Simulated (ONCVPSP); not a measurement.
# PBE ONCV dataset for U, scalar-relativistic all-electron reference.

* Element: U (Z = 92)
* Generator: ONCVPSP 4.0.1
* Type: optimised norm-conserving Vanderbilt (ONCV)
* Functional: PBE
* Relativity: scalar-relativistic
* Frozen core: [Xe] 4f14 5d10
* Valence charge: 14
* Reference configuration: 5f3 6s2 6p6 6d1 (charge +2)
* Partial waves: 6s: rc 2.28 bohr, ncon 5, nbas 9, qcut 2.9 1/bohr, 3 projectors, debl 2 Ha; 6p: rc 2.40 bohr, ncon 4, nbas 7, qcut 5.2 1/bohr, 2 projectors, debl 0.9 Ha; 6d: rc 3.38 bohr, ncon 4, nbas 8, qcut 3.2 1/bohr, 3 projectors, debl 2.7 Ha; 5f: rc 2.54 bohr, ncon 3, nbas 7, qcut 8.2 1/bohr, 2 projectors, debl 3.4 Ha
* Local potential: polynomial inside 1.50 bohr (lpopt 5, dvloc0 1 Ha)
* Core correction: Teter function, fcfact 3.5, rcfact 1.55

In the s channel the program set the typed energies aside and used -2.240, 0.050, 2.050 Ha. In the p channel the program set the typed energies aside and used -1.333, 0.250 Ha.

All-electron outer shells of the reference configuration (PBE, scalar-relativistic, ld1.x):

```tsv
shell	level (eV)	outermost node (bohr)	outermost maximum (bohr)
6s	-60.96	0.78	1.35
6p	-36.28	0.89	1.61
5f	-16.33	0.44	1.05
6d	-14.18	1.07	2.29
```

What the tests gave:

* Cutoffs needed: 38 Ha and 45 Ha (the cutoffs (Ha) at which the residual kinetic energy of the hardest occupied pseudo-wave falls to 1 and 0.1 mHa per electron)
* Ghost test: no bound ghost flagged; GHOST(+) flagged for p at 82.0 eV, s at 153.1 eV, d at 161.6 eV
* Largest excitation error: -16 meV (all-electron minus pseudo) for 5f3 6s2 6p6 6d0, out of 4 test configurations
* rms error of d²Exc/dni dnj: 6.48 mHa without and 2.28 mHa with the model core

Generation and tests took about 6.1 s on one core of a shared server CPU.
